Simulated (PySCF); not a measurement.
**Electric field gradients and quadrupole coupling constants**

Species: Ga(TeMe2)Me3, C5H15GaTe.
Z-matrix (Å and degrees, PBE0-D3(BJ)/def2-SVP geometry), rows numbered from 1:
```
Ga
Te  1  2.8705
C   2  2.1449  1   96.71
C   2  2.1446  1   94.54  3   -95.50
H   3  1.0969  2  108.48  1   -42.22
H   3  1.0969  2  110.01  1  -164.29
H   3  1.0979  2  107.17  1    76.10
H   4  1.0974  2  108.60  1    42.84
H   4  1.0969  2  110.07  1   164.58
H   4  1.0977  2  107.24  1   -75.52
C   1  1.9969  2   99.22  3    35.85
H  11  1.1036  1  108.53  2   169.90
H  11  1.1021  1  113.50  2    51.81
H  11  1.1017  1  112.78  2   -71.91
C   1  1.9914  2   99.24  3   -84.37
H  15  1.1032  1  109.66  2   179.44
H  15  1.1020  1  112.30  2    60.65
H  15  1.1015  1  112.18  2   -61.58
C   1  1.9941  2   96.82  3   154.94
H  19  1.1020  1  112.51  2    58.41
H  19  1.1017  1  112.70  2   -64.46
H  19  1.1035  1  109.25  2   176.90
```

Field gradients from the PBE0/pcSseg-1 (pcSseg-2 on Ga, def2-TZVP on Te) density (PySCF, non-relativistic but for the core potentials past Kr), principal values in atomic units, ordered |Vxx| ≤ |Vyy| ≤ |Vzz|:

```
atom      Vxx      Vyy     Vzz
 Ga1  -1.4219  -1.5314  2.9533
```

Question: Find the asymmetry η = (Vxx − Vyy)/Vzz and the couplings χ = eQV/h (234.96 MHz × Q in barn × V in au), with Q(69Ga) = 0.171 b.

Answer: 
```csv
atom,environment,nucleus,η,χzz (MHz),χxx (MHz),χyy (MHz)
Ga1,gallium bonded to 3 C and Te,69Ga,0.04,118.7,-57.1,-61.5
```

The gradient is axial or nearly so (η below 0.05) at Ga1. The tensor is traceless: Vxx + Vyy + Vzz = 0.

Question: What is Vzz at Ga1 in SI units (1 au = 9.71736 × 10²¹ V/m²)?

Answer: 2.9533 au = 28.699 × 10²¹ V/m².

Were the hydrogens deuterons (Q(2H) = 0.00286 b), χzz would run from 198 kHz (H5, H8 and H10) to 204 kHz (H13 and H21).

Geometry: PBE0-D3(BJ)/def2-SVP; no solvent, vibrations or thermal averaging. Atoms past krypton carry effective core potentials; spin–orbit coupling is left out. The calculation is non-relativistic apart from the core potentials, for gallium too. These gradients aren't converged with respect to the basis.

The PySCF run behind this (22 atoms in its input) took 89 s (wall time) on one thread of Arm Neoverse V1, with a peak memory of 1.5 GiB. The host was shared with other jobs, which can slow a run.
